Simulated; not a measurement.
A geometry optimisation was started from the structure below. C2H8Cl2Si2 (intended: SMILES [SiH3]C([SiH3])C(Cl)Cl), torsions set: Si1-C2-C4-Cl5 = -60 deg, H7-Si1-C2-Si3 = 120 deg, Si1-C2-Si3-H11 = -120 deg.

```xyz
14

Si    -0.0163     1.6118     0.5382
C      0.3486    -0.2152     0.2990
Si    -1.2660    -1.1783     0.4227
C      1.1297    -0.4717    -1.0060
Cl     0.2035     0.0831    -2.4278
Cl     2.7457     0.2980    -1.0275
H      0.7218     2.1196     1.7043
H     -1.4590     1.7986     0.7517
H      0.3979     2.3552    -0.6609
H      0.9840    -0.5269     1.1547
H     -1.1740    -2.1413     1.5301
H     -2.3830    -0.2571     0.6792
H     -1.5099    -1.9098    -0.8289
H      1.2770    -1.5660    -1.1288
```
Charge 0, spin multiplicity 1.

Level of theory: PBE0/def2-TZVP, restricted.

After 22 energy evaluations the energy has fallen by 0.276 eV and the intended bonds are there. The end point (C1): minimum. The set torsions now read -71, 152, -75°.

Final geometry:
```xyz
14

Si     0.0721     1.5970     0.7160
C      0.3360    -0.2217     0.2438
Si    -1.3246    -1.1368     0.2529
C      1.1149    -0.4682    -1.0265
Cl     0.1776    -0.0245    -2.4756
Cl     2.6822     0.3917    -1.0364
H      1.2828     2.1731     1.3513
H     -1.0376     1.6239     1.7076
H     -0.3173     2.3996    -0.4672
H      0.9203    -0.6599     1.0642
H     -1.7030    -1.3660     1.6713
H     -2.3865    -0.3405    -0.4095
H     -1.1832    -2.4490    -0.4339
H      1.3664    -1.5184    -1.1580
```

Bonds are judged by distance (1.2 times the sum of covalent radii, 1.32 for bridging hydrogen, 1.5 where pieces are held stiffly; atoms across a flat four-ring of two O, N, S or halogen bridges, and doubly bridged s-block atoms, are not joined).
